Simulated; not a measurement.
`[AlH2][SiH2][O][AlH][SiH3]` and `[AlH2][O][SiH2][AlH2]` differ in one atom or group.

PBE0-D4/def2-TZVP geometries, multiplicity 1. Each molecule was computed in one conformer, which needn't be the lowest.

```json
{"property": "HOMO–LUMO gap (PBE/def2-TZVPP) / eV", "`[AlH2][SiH2][O][AlH][SiH3]`": "4.10"}
{"property": "ideal-gas entropy at 298 K and 1 bar (rigid rotor, harmonic PBE0-D4/def2-TZVP) / J/(mol·K)", "`[AlH2][SiH2][O][AlH][SiH3]`": "381"}
{"property": "HOMO energy (PBE/def2-TZVPP) / eV", "`[AlH2][SiH2][O][AlH][SiH3]`": "-6.12"}
{"property": "HOMO–LUMO gap (PBE0/def2-TZVPP) / eV", "`[AlH2][SiH2][O][AlH][SiH3]`": "5.92"}
{"property": "HOMO energy (ωB97M-V/def2-TZVPP) / eV", "`[AlH2][SiH2][O][AlH][SiH3]`": "-9.17"}
{"property": "HOMO–LUMO gap (B3LYP/def2-TZVPP) / eV", "`[AlH2][SiH2][O][AlH][SiH3]`": "5.66"}
```

**Question.** What does the change do to each property? (Best estimate.)

**Answer.** The calculation gave: 
```csv
property,`[AlH2][O][SiH2][AlH2]`,shift
HOMO–LUMO gap (PBE/def2-TZVPP) / eV,3.27,-0.83
"ideal-gas entropy at 298 K and 1 bar (rigid rotor, harmonic PBE0-D4/def2-TZVP) / J/(mol·K)",400,19
HOMO energy (PBE/def2-TZVPP) / eV,-6.06,0.06
HOMO–LUMO gap (PBE0/def2-TZVPP) / eV,5.11,-0.81
HOMO energy (ωB97M-V/def2-TZVPP) / eV,-9.14,0.03
HOMO–LUMO gap (B3LYP/def2-TZVPP) / eV,4.74,-0.92
```

With PBE0 the HOMO rises by 0.05 eV and the LUMO falls by 0.76 eV, so the gap narrows by about 0.81 eV. PBE moves the HOMO by 0.06 eV and ωB97M-V by 0.03 eV. The zero-point energy changes by -56.2 kJ/mol with -9 modes. Modes under 60 cm⁻¹, often nearly free rotors, make the harmonic entropy too high.

B3LYP here is the variant with VWN-RPA as its local correlation; programs differ in this.

Wall-clock times of runs on species here (10 to 13 atoms): PBE0-D4/def2-TZVPP single point (2 runs), 4.2 to 7 s each; B97M-V/def2-TZVPP single point (2 runs), 13 to 17 s each; wB97M-V/def2-TZVPP single point (2 runs), 18 to 22 s each; PBE0-D4/def2-TZVP relaxation (2 runs), 51 to 71 s each; PBE0-D4/def2-TZVP vibrational analysis (2 runs), 2.8 to 5 min each. They ran on 2 to 4 threads of Arm Neoverse V2 (where recorded). Some hosts were shared, and the program was a development build.
